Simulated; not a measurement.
Mg2+, configuration [Ne] (the NIST ground configuration).

All-electron calculation, scalar-relativistic Kohn-Sham, r2SCAN, spin-polarised, spherical densities, finite nucleus; meta-GGA in the generalised Kohn-Sham scheme; Fermi nuclear charge, rms radius 3.057 fm. Program: a radial shooting solver on a logarithmic mesh with Libxc functionals.

Energy parts (eV):
total: -5429.938
kinetic: 5437.318
electron-nucleus: -12825.428
Hartree: 2395.849
exchange-correlation: -437.677

Orbitals (lengths in bohr, moments of r in powers of bohr; r(90%) holds 90 % of the orbital's charge):
orbital,occ.,eigenvalue (eV),<1/r>,<r^4>,r(90%),<r^2>
1s,2,-1289.259,11.63,0.001378,0.233,0.02299
2s,2,-102.9429,2.112,0.6287,1.10,0.5767
2p,6,-68.0009,1.966,0.8040,1.16,0.5917

The highest occupied level is 2p at -68.001 eV. Summed over all electrons, <r^2> = 4.750 bohr^2, which gives a Langevin (diamagnetic) susceptibility term of -3.76 x 10^-6 cm^3/mol. The density falls to 0.001 e/bohr^3 at r = 2.19 bohr.

The calculation behind this took 0.07 s of wall time on one thread (processor not recorded).
